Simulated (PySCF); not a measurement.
Does the answer move with the share of exact exchange?

Species: C3H8OSi.
Geometry (PBE0-D3(BJ)/def2-SVP, Å), atoms numbered from 1 in this order:
```
atom  x, y, z in Å
C1    -0.5016    0.9515    0.9972
C2    -0.5741   -0.0116    0.0685
C3    -1.8417   -0.6320   -0.4166
O4     0.5076   -0.5455   -0.5545
Si5    2.1150   -0.1046   -0.3437
H6    -1.4099    1.3376    1.4597
H7     0.4502    1.3782    1.3239
H8    -1.8142   -1.7205   -0.2502
H9    -1.9426   -0.4756   -1.5026
H10   -2.7189   -0.2119    0.0906
H11    2.3119    1.3404   -0.6650
H12    2.8787   -0.9570   -1.2917
H13    2.5513   -0.3610    1.0611
```

PySCF, def2-SVPD basis, density fitting, gas phase, PBE0-D3(BJ)/def2-SVP geometry; singlet excitations by full TDDFT with frozen cores, triplets by Tamm–Dancoff TDDFT and ionisation energies by ΔSCF, from the lowest of the holes tried. One functional is left out:

| functional | exact exchange (%) | HOMO energy (eV) | LUMO energy (eV) | lowest singlet excitation (eV) | lowest triplet excitation (eV) | dipole moment (D) | mean polarisability (au) | vertical ionisation energy (eV) |
| --- | --- | --- | --- | --- | --- | --- | --- | --- |
| LDA | 0 | -5.80 | -0.87 | 4.96 | 4.56 | 0.083 | 73.1 | 9.00 |
| PBE | 0 | -5.63 | -0.64 | 5.01 | 4.35 | 0.092 | 71.7 | 8.76 |
| PBE0 | 25 | -6.79 | 0.19 | 5.78 | 4.29 | 0.120 | 68.9 | 8.83 |
| BHandHLYP | 50 | -7.82 | 0.94 | 6.36 | 4.27 | 0.175 | 66.8 | 8.77 |

Predict the row of B3LYP (20 % exact exchange) by straight lines through the other rows, and check it.

```
                       property   line  computed  computed − line  PBE0 (25 %), for comparison
               HOMO energy (eV)  -6.56     -6.58            -0.02                        -6.79
               LUMO energy (eV)  -0.05     -0.03            +0.02                         0.19
 lowest singlet excitation (eV)   5.56      5.61            +0.05                         5.78
 lowest triplet excitation (eV)   4.36      4.36             0.00                         4.29
              dipole moment (D)  0.120     0.133           +0.013                        0.120
       mean polarisability (au)   70.0      69.4             -0.6                         68.9
vertical ionisation energy (eV)   8.84      8.89            +0.05                         8.83
```

Which of these properties follows the share of exact exchange most closely, and which least?

Most closely the HOMO energy, least the vertical ionisation energy; the correlations over the tabulated rows are HOMO energy -0.998, lowest singlet excitation 0.996, LUMO energy 0.992, dipole moment 0.987, mean polarisability -0.972, lowest triplet excitation -0.715, vertical ionisation energy -0.470. The HOMO energy moves by -0.422 eV for every 10 %. Functionals with the same share still differ in their other parts: at 0 % LDA and PBE differ by 0.17 eV in it.

Wall-clock times with 13 atoms in the input: TDDFT LDA/def2-SVPD, 32 s; TDDFT PBE0/def2-SVPD, 37 s; TDDFT B3LYP/def2-SVPD, 38 s; TDDFT BHandHLYP/def2-SVPD, 38 s; TDDFT PBE/def2-SVPD, 46 s. They ran on one thread of Arm Neoverse V1. The times give a sense of scale, and aren't a controlled comparison. The hosts were shared, so the times are rough.
